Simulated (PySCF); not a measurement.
Bonds (- single, = double, # triple, : aromatic): C1-O2, O2-Si3, Si3-C4, C4-Si5, C4-Si6, Si3-C7, C7-F8, C7-F9, C7-F10. C1 carries H11, H12, H13; Si3 carries H14; C4 carries H15; Si5 carries H16, H17, H18; Si6 carries H19, H20, H21. Stereochemistry as in CO[Si@H](C([SiH3])[SiH3])C(F)(F)F.

PySCF 2.14 calculation with shielding tensors at PBE0/pcSseg-1 (GIAO) and GFN2-xTB structure; averaged over atoms made equivalent by symmetry, fast rotation or ring inversion, no solvent, no relativistic terms, a single conformation.

References, each an isolated molecule treated in the same way: 13C and 1H and 29Si against TMS; 17O against H2O; 19F vs CFCl3.

```tsv
atoms	nucleus	count	δ (ppm)
Si5	29Si	1	-70.2
F8/F9/F10	19F	3	-75.3
Si6	29Si	1	-74.7
O2	17O	1	?
C7	13C	1	138.4
C4	13C	1	?
C1	13C	1	?
Si3	29Si	1	-18.3
H14	1H	1	5.04
H19/H20/H21	1H	3	4.06
H15	1H	1	?
H16/H17/H18	1H	3	4.19
H11/H12/H13	1H	3	3.98
```

Estimate the values marked ?.

Results:


- C1: 54.8 ppm, methyl carbon bonded to O; deshielded by the electronegative neighbour
- C4: -14.3 ppm, sp3 CH bonded to 3 Si; an electropositive neighbour leaves it electron-rich and shielded
- H15: -0.52 ppm, hydrogen on an sp3 CH bonded to 3 Si; an electropositive neighbour shields it, as in TMS itself
- O2: 9.2 ppm, oxygen bonded to C, Si

Shifts are as computed. Against solution values, carbons near 30 ppm lie about +3 ppm off and those near 130 ppm about +5 ppm. Of 1211 compounds with measured shifts, 218 miss one by over three times the rms of a fit or turn the order of signals round; such compounds aren't used in these exercises. Unscaled 19F shifts against computed CFCl3 carry errors that often reach 10 to 50 ppm. Experimental scales use liquid or dissolved standards, which lie at an offset from isolated H2O (liquid H2O: subtract about 36 ppm).

Run time: the PBE0/pcSseg-1 NMR shielding run behind this (21 atoms in its input) needed 2.3 min of wall time on one thread of Arm Neoverse N1, with a peak memory of 1.1 GiB. The host was shared with other jobs.
